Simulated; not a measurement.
Species: Hf I. Configuration: [Xe] 4f14 5d1 6s2 6p1 (not the ground configuration).

Method: Dirac Kohn-Sham, AM05, spin-unpolarised, spherical densities, finite nucleus; open shells are shared between the two j in proportion to 2j + 1; Fermi nuclear charge, rms radius 5.347 fm; computed with a radial shooting solver on a logarithmic mesh with Libxc functionals.

Energy parts (hartree):
part                       energy
total                 -15086.8382
kinetic                16865.8308
electron-nucleus      -37566.6343
Hartree                 5914.7111
exchange-correlation    -300.7458

Orbitals (lengths in bohr, moments of r in powers of bohr; <r^-3> diverges for s and p1/2):
orbital	occ.	eigenvalue (hartree)	<r^-3>
1s1/2	2	-2393.454	-
2s1/2	2	-409.2411	-
2p1/2	2	-391.0203	-
2p3/2	4	-347.2798	14830
3s1/2	2	-93.32027	-
3p1/2	2	-85.21513	-
3p3/2	4	-75.84320	3315
3d3/2	4	-62.06771	571.0
3d5/2	6	-60.02166	490.2
4s1/2	2	-18.87696	-
4p1/2	2	-15.55487	-
4p3/2	4	-13.40382	760.4
4d3/2	4	-7.93145	113.6
4d5/2	6	-7.53743	95.55
4f5/2	6	-0.78160	16.03
4f7/2	8	-0.71735	15.25
5s1/2	2	-2.58425	-
5p1/2	2	-1.63744	-
5p3/2	4	-1.34610	100.9
5d3/2	0.4	-0.19457	6.038
5d5/2	0.6	-0.17453	4.846
6s1/2	2	-0.23926	-
6p1/2	0.333333	-0.09577	-
6p3/2	0.666667	-0.07672	6.552

The highest occupied level is 6p3/2 at -2.088 eV. The electron density at the nucleus is 1.205e+06 e/bohr^3. The density falls to 0.001 e/bohr^3 at r = 5.22 bohr.

Run time: the calculation behind this needed 0.19 s of wall time on one thread (processor not recorded).
